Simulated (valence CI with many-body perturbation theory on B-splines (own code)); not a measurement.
**Og¹⁰⁵⁺: electric-dipole lines**

Calculated by configuration interaction combined with many-body perturbation theory (CI+MBPT): three valence electrons over a frozen Dirac-Fock core [Ne], radial functions for each j: 11 s, 11 p, 9 d, 7 f, 5 g, 2 h, 1 i, with the one-electron correlation potential Σ1 (screened to all orders), the two-electron term Σ2, the three-electron term Σ3, Breit, model QED; selected single and double excitations, second order for the rest (own B-spline code, finite nucleus).

The last digits are not significant, and no measured levels were compared; by estimate large intervals hold to a few tenths of a per cent, small ones and those within an open d or f shell to about a per cent. The start configuration was taken from a lighter ion of the sequence.

Lines 101 to 150 of 267 in falling wavelength, among levels below 10417 eV, chosen from the strongest by gf and those to the six lowest levels. Wavelengths and rates use the calculated energies. Electric multipoles are in the length gauge, E1 and E2 with the static RPA response of the core. Weak lines are less certain than strong ones. Lines between different terms over intervals too small for the method are left out, as are lines whose strength nearly cancels. The highest levels of a list are the least certain.

Levels are named by their leading jj configuration (3d3/2^4 stands for four electrons in 3d with j = 3/2), which in mixed levels can hold well under half, so a name can repeat and another be missing. Letters in brackets count levels of one name in rising energy.

| λ vac (nm) | Upper | Lower | A (s⁻¹) | log gf | Branch % |
| --- | --- | --- | --- | --- | --- |
| 0.2802 | (3p1/2 3p3/2 3d5/2) J=5/2 [a] | (3s 3p1/2 3d5/2) J=5/2 [b] | 9.67e+13 | -0.17 | 68.2 |
| 0.2802 | (3p1/2 3p3/2^2) J=5/2 | (3s 3p1/2 3p3/2) J=3/2 [b] | 1.01e+14 | -0.15 | 59.4 |
| 0.2800 | (3p1/2 3p3/2 3d3/2) J=3/2 [b] | (3s 3p1/2 3d3/2) J=3/2 [b] | 2.38e+13 | -0.95 | 5.2 |
| 0.2800 | (3p1/2 3p3/2 3d5/2) J=9/2 | (3s 3p1/2 3d5/2) J=7/2 | 1.11e+14 | 0.11 | 99.3 |
| 0.2800 | (3p1/2 3p3/2 3d3/2) J=5/2 [b] | (3s 3p1/2 3d3/2) J=3/2 [b] | 1.90e+14 | 0.13 | 47.6 |
| 0.2800 | (3p1/2 3p3/2 3d3/2) J=5/2 [a] | (3s 3p1/2 3d3/2) J=5/2 | 5.50e+13 | -0.41 | 34.7 |
| 0.2795 | (3s 3p1/2 3d3/2) J=3/2 [a] | (3s 3p1/2^2) J=1/2 | 8.49e+12 | -1.40 | 98.9 |
| 0.2794 | (3p1/2 3p3/2^2) J=3/2 | (3s 3p1/2 3p3/2) J=3/2 [b] | 3.41e+13 | -0.80 | 8.4 |
| 0.2790 | (3p1/2 3p3/2 3d5/2) J=7/2 [b] | (3s 3p1/2 3d5/2) J=5/2 [b] | 2.18e+13 | -0.69 | 21.0 |
| 0.2790 | (3p1/2 3p3/2 3d3/2) J=3/2 [a] | (3s 3p1/2 3d3/2) J=5/2 | 6.52e+13 | -0.52 | 26.3 |
| 0.2789 | (3p1/2 3p3/2 3d5/2) J=5/2 [b] | (3s 3p1/2 3d5/2) J=3/2 | 6.40e+13 | -0.35 | 27.5 |
| 0.2789 | (3p1/2 3d3/2 3d5/2) J=5/2 [a] | (3p1/2^2 3d5/2) J=5/2 | 8.64e+12 | -1.22 | 62.8 |
| 0.2789 | (3p1/2 3p3/2 3d5/2) J=5/2 [a] | (3s 3p1/2 3d5/2) J=7/2 | 2.92e+13 | -0.69 | 20.6 |
| 0.2788 | (3s 3p3/2 3d3/2) J=3/2 [b] | (3s^2 3d3/2) J=3/2 | 1.57e+14 | -0.14 | 24.2 |
| 0.2788 | (3p1/2 3p3/2^2) J=1/2 | (3s 3p1/2 3p3/2) J=1/2 | 3.99e+13 | -1.03 | 11.8 |
| 0.2787 | (3p1/2 3p3/2 3d5/2) J=5/2 [b] | (3s 3p1/2 3d5/2) J=5/2 [b] | 1.67e+13 | -0.93 | 7.2 |
| 0.2786 | (3p1/2 3p3/2 3d5/2) J=7/2 [a] | (3s 3p1/2 3d5/2) J=5/2 [a] | 1.93e+14 | 0.25 | 84.6 |
| 0.2786 | (3s 3p3/2 3d5/2) J=7/2 [b] | (3s^2 3d5/2) J=5/2 | 3.58e+14 | 0.52 | 98.9 |
| 0.2785 | (3p1/2 3d3/2^2) J=5/2 | (3p1/2^2 3d3/2) J=3/2 | 7.12e+13 | -0.30 | 98.7 |
| 0.2784 | (3s 3p1/2 3p3/2) J=3/2 [b] | (3s^2 3p1/2) J=1/2 | 9.71e+13 | -0.35 | 99.9 |
| 0.2781 | (3p1/2 3p3/2 3d3/2) J=3/2 [a] | (3p1/2^2 3p3/2) J=3/2 | 2.31e+13 | -0.97 | 9.3 |
| 0.2781 | (3p1/2 3p3/2^2) J=5/2 | (3s 3p1/2 3p3/2) J=5/2 | 4.53e+13 | -0.50 | 26.7 |
| 0.2781 | (3p1/2 3p3/2 3d3/2) J=1/2 [b] | (3s 3p1/2 3d3/2) J=1/2 | 8.54e+13 | -0.70 | 25.1 |
| 0.2781 | (3p1/2 3p3/2 3d3/2) J=7/2 | (3s 3p1/2 3d3/2) J=5/2 | 2.68e+14 | 0.40 | 99.7 |
| 0.2779 | (3s 3p3/2 3d3/2) J=5/2 [b] | (3s^2 3d3/2) J=3/2 | 6.08e+14 | 0.63 | 78.8 |
| 0.2778 | (3p1/2 3p3/2 3d5/2) J=1/2 | (3s 3p1/2 3d5/2) J=3/2 | 8.51e+13 | -0.71 | 92.3 |
| 0.2777 | (3p1/2 3p3/2 3d3/2) J=1/2 [a] | (3p1/2^2 3p3/2) J=3/2 | 7.49e+13 | -0.76 | 25.9 |
| 0.2777 | (3p1/2^2 3p3/2) J=3/2 | (3s 3p1/2^2) J=1/2 | 5.54e+13 | -0.59 | 99.6 |
| 0.2777 | (3p1/2 3p3/2 3d5/2) J=7/2 [b] | (3s 3p1/2 3d5/2) J=7/2 | 2.71e+13 | -0.60 | 26.1 |
| 0.2774 | (3p1/2 3p3/2^2) J=1/2 | (3s 3p1/2 3p3/2) J=3/2 [b] | 2.27e+14 | -0.28 | 66.9 |
| 0.2774 | (3p1/2 3p3/2 3d5/2) J=5/2 [b] | (3s 3p1/2 3d5/2) J=7/2 | 3.19e+13 | -0.66 | 13.7 |
| 0.2774 | (3p1/2 3p3/2 3d3/2) J=5/2 [a] | (3s 3p1/2 3d3/2) J=3/2 [a] | 9.40e+13 | -0.19 | 59.3 |
| 0.2773 | (3p1/2 3p3/2 3d5/2) J=3/2 [a] | (3s 3p1/2 3d5/2) J=5/2 [a] | 5.32e+13 | -0.61 | 28.3 |
| 0.2773 | (3p1/2 3p3/2^2) J=3/2 | (3s 3p1/2 3p3/2) J=5/2 | 4.99e+13 | -0.64 | 12.3 |
| 0.2770 | (3p1/2 3p3/2 3d5/2) J=3/2 [b] | (3s 3p1/2 3d5/2) J=5/2 [b] | 1.58e+14 | -0.14 | 78.1 |
| 0.2770 | (3s 3p1/2 3p3/2) J=1/2 | (3s^2 3p1/2) J=1/2 | 3.82e+14 | -0.06 | 99.9 |
| 0.2768 | (3s 3p3/2 3d3/2) J=1/2 [b] | (3s^2 3d3/2) J=3/2 | 4.63e+14 | 0.03 | 56.3 |
| 0.2768 | (3s 3p3/2^2) J=1/2 | (3s^2 3p3/2) J=3/2 | 2.81e+14 | -0.19 | 99.6 |
| 0.2766 | (3s 3p3/2 3d5/2) J=3/2 [b] | (3s^2 3d5/2) J=5/2 | 3.50e+14 | 0.21 | 98.3 |
| 0.2766 | (3s 3p3/2 3d3/2) J=3/2 [a] | (3s 3p1/2 3p3/2) J=3/2 [b] | 9.20e+12 | -1.37 | 2.6 |
| 0.2764 | (3p1/2 3p3/2 3d3/2) J=3/2 [a] | (3s 3p1/2 3d3/2) J=3/2 [a] | 1.46e+14 | -0.17 | 59.1 |
| 0.2764 | (3s 3p3/2 3d5/2) J=5/2 [b] | (3s^2 3d5/2) J=5/2 | 3.28e+14 | 0.35 | 97.0 |
| 0.2764 | (3s 3p3/2 3d3/2) J=1/2 [a] | (3s 3p1/2 3p3/2) J=3/2 [b] | 7.23e+13 | -0.78 | 30.7 |
| 0.2763 | (3s 3d3/2 3d5/2) J=5/2 [a] | (3s 3p1/2 3d5/2) J=3/2 | 1.51e+13 | -0.98 | 6.0 |
| 0.2761 | (3s 3p3/2^2) J=3/2 | (3s^2 3p3/2) J=3/2 | 5.69e+14 | 0.42 | 99.7 |
| 0.2761 | (3p1/2 3p3/2^2) J=5/2 | (3s 3p1/2 3p3/2) J=3/2 [a] | 2.16e+13 | -0.83 | 12.8 |
| 0.2760 | (3p1/2 3p3/2 3d3/2) J=1/2 [a] | (3s 3p1/2 3d3/2) J=3/2 [a] | 2.13e+14 | -0.31 | 73.6 |
| 0.2758 | (3p1/2 3p3/2 3d5/2) J=7/2 [b] | (3s 3p1/2 3d5/2) J=5/2 [a] | 4.81e+13 | -0.36 | 46.4 |
| 0.2758 | (3s 3p3/2 3d3/2) J=5/2 [a] | (3s 3p1/2 3p3/2) J=3/2 [b] | 5.93e+13 | -0.39 | 13.6 |
| 0.2756 | (3s 3d3/2 3d5/2) J=7/2 [a] | (3s 3p1/2 3d5/2) J=5/2 [b] | 1.02e+13 | -1.03 | 3.1 |

(1) How does gf follow from A for the line at 0.2763 nm?

## Answers

(1) gf = 1.4992 × (2J+1)_upper × A / σ², with σ = 36197667 cm⁻¹ and 2J+1 = 6: gf = 0.104.

The calculation behind this took 1.8 min of wall time on one thread of Arm Neoverse V1. The host was shared with other jobs, which can slow a run.
